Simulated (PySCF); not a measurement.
# NQR parameters of SMILES C[SiH2][AsH2], CH₇AsSi

Atom-mapped SMILES (the numbers label the heavy atoms): `[CH3:1][SiH2:2][AsH2:3]`. Each H is labelled by its parent atom.

Method: field gradients with picture change at PBE0/pcJ-1 (dyall-v2z on As, pcJ-1 with s functions decontracted on Si), two-component X2C with spin–orbit coupling (screened-nuclear two-electron part), no solvent, Gaussian nuclear model, PBE0-D3(BJ)/def2-SVP geometry; PySCF integrals, density fitting.

Quadrupole moments (barn): 75As 0.314.

Q: Give Vzz, the asymmetry η and eQq/h.

A: 
| nucleus | atoms | Vzz (au) | η | eQq/h (MHz) |
| --- | --- | --- | --- | --- |
| 75As | As3 | -1.960 | 0.51 | -144.6 |

Q: Where would the pure NQR of 75As at As3 lie?

A: I = 3/2: ν = ½|eQq/h|(1 + η²/3)^½ = 75 MHz, an estimate for the free molecule; solids mostly lie some per cent lower.

Q: What do the heavy atoms' gradients become without picture change, and without relativity?

A: 
| atoms | with picture change | without | non-relativistic |
| --- | --- | --- | --- |
| As3 | -1.960 | -2.016 | -1.953 |

Vzz in au. Without picture change the untransformed operator acts on decoupled orbitals, whose amplitude near the nucleus is too large.

Timing: of two timed runs behind this (inputs of 10 atoms), the shorter took 11 s of wall time and the longer 32 s, on one thread of AMD EPYC 9R45. The hosts were shared, so the times are rough.
